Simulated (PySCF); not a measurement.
Geometries of 2 isomers of C2H5BrOSi, from PBE0-D3(BJ)/def2-SVP geometry optimisation, gas phase (PySCF). One conformer each, no zero-point energy, no frequencies.

Task: Which is lower in electronic energy at this level?
A.
```xyz
10
angstrom
C     -1.088    0.643    0.494
C     -0.486    0.460   -0.681
O      0.810    0.123   -0.884
Si     1.930   -0.436    0.215
Br     2.563    1.158    1.627
H     -0.563    0.558    1.449
H     -2.145    0.909    0.515
H     -1.019    0.580   -1.630
H      1.347   -1.543    1.018
H      3.105   -0.835   -0.591
```
B.
```xyz
10
angstrom
O     -0.545    0.281   -1.029
C     -0.526   -0.679   -1.757
C      0.732   -1.203   -2.379
Si     2.213   -0.137   -1.889
Br     3.998   -1.062   -2.869
H     -1.472   -1.228   -1.998
H      0.619   -1.244   -3.478
H      0.887   -2.253   -2.072
H      2.084    1.251   -2.402
H      2.449   -0.160   -0.422
```

Result: A. That is `C=CO[SiH2]Br`, 6.3 kcal/mol below the other.

```tsv
SMILES	atoms numbered as above	E (Eh)	relative (kcal/mol)	relative (kJ/mol)	dipole (D)
C=CO[SiH2]Br	[CH2:1]=[CH:2][O:3][SiH2:4][Br:5]	-3017.03660	0.0	0.0	1.19
O=CC[SiH2]Br	[O:1]=[CH:2][CH2:3][SiH2:4][Br:5]	-3017.02654	6.3	26.4	2.31
```

As drawn, the lower has an Si–O bond and a C=C bond outside aromatic rings, which the higher lacks; the higher has a C=O bond and an Si–C bond, which the lower lacks.

Cost: of two timed runs behind this (PBE0-D3(BJ)/def2-SVP geometry optimisation; inputs of 10 atoms), the shorter took 39 s of wall time and the longer 1.9 min, on one thread of Arm Neoverse V2 (where recorded). Some hosts were shared with other jobs, which can slow a run.
